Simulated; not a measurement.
The numbers below are computed, except where a source is named.
The hafnium ion Hf+, configuration [Xe] 4f14 5d1 6s2 (the NIST ground configuration).

Level of theory: scalar-relativistic Kohn-Sham, PBE, spin-polarised, spherical densities, point nucleus; open shells are filled with parallel spins first (spin-orbit coupling, left out, can overturn this in heavy ions) (a radial shooting solver on a logarithmic mesh with Libxc functionals).

Energy parts (hartree):
| part | energy |
|---|---|
| total | -15077.9842 |
| kinetic | 16523.2091 |
| electron-nucleus | -37175.9828 |
| Hartree | 5882.0986 |
| exchange-correlation | -307.3091 |

Orbitals (lengths in bohr, moments of r in powers of bohr; r(max) is where P^2 peaks; r(90%) holds 90 % of the orbital's charge):
orbital  occ.  eigenvalue (hartree)      <r^2>  r(90%)   r(max)       <r^4>
1s down     1             -2399.646  0.0004949  0.0345  0.01190   6.617e-07
1s up       1             -2399.645  0.0004949  0.0345  0.01190   6.617e-07
2s up       1             -410.6653   0.007639   0.125  0.06805   0.0001006
2s down     1             -410.6641   0.007639   0.125  0.06805   0.0001006
2p up       3             -360.6002   0.006284   0.117  0.05567  0.00007816
2p down     3             -360.5992   0.006284   0.117  0.05567  0.00007816
3s up       1             -93.83368    0.04976   0.306   0.1921    0.003729
3s down     1             -93.83359    0.04976   0.306   0.1921    0.003729
3p up       3             -78.87953    0.05041   0.312   0.1898    0.003987
3p down     3             -78.87938    0.05041   0.312   0.1898    0.003987
3d up       5             -61.19238    0.04187   0.293   0.1546    0.003093
3d down     5             -61.19175    0.04187   0.293   0.1546    0.003093
4s up       1             -19.17671     0.2475   0.672   0.4373     0.08906
4s down     1             -19.17600     0.2475   0.672   0.4373     0.08906
4p up       3             -14.27194     0.2818   0.724   0.4582      0.1188
4p down     3             -14.27131     0.2818   0.724   0.4582      0.1188
4d up       5              -7.93660     0.3324   0.804   0.4710      0.1799
4d down     5              -7.93576     0.3324   0.804   0.4710      0.1797
5s up       1              -2.81059      1.445    1.63    1.015       3.101
5s down     1              -2.79678      1.439    1.63    1.014       3.072
5p up       3              -1.65180      2.024    1.96    1.158       6.387
5p down     3              -1.63252      2.013    1.95    1.156       6.323
4f up       7              -0.96139     0.5928    1.15   0.4547      0.9484
4f down     7              -0.95800     0.5873    1.14   0.4546      0.9233
6s up       1              -0.44347      10.78    4.49    2.723       174.4
6s down     1              -0.42599      11.07    4.56    2.746       185.1
5d up       1              -0.40330      5.558    3.41    1.631       58.52
5d down     0              -0.37940      5.709    3.47    1.627       62.94
6p up       0              -0.25879      18.11    5.86    3.468       500.4
6p down     0              -0.24803      18.82    5.99    3.518       543.2

The highest occupied level is 5d up at -10.974 eV. For comparison, the ionisation energy in NIST's Atomic Spectra Database is 14.61 eV (theoretical). In exact Kohn-Sham theory the highest level is minus the ionisation energy, but local and semilocal functionals leave it too shallow, through self-interaction and a potential that decays too fast; potentials with the right tail come closer. Summed over all electrons, <r^2> = 57.05 bohr^2, which gives a Langevin (diamagnetic) susceptibility term of -45.2 x 10^-6 cm^3/mol.

The calculation behind this took 0.36 s of wall time on one thread (processor not recorded).
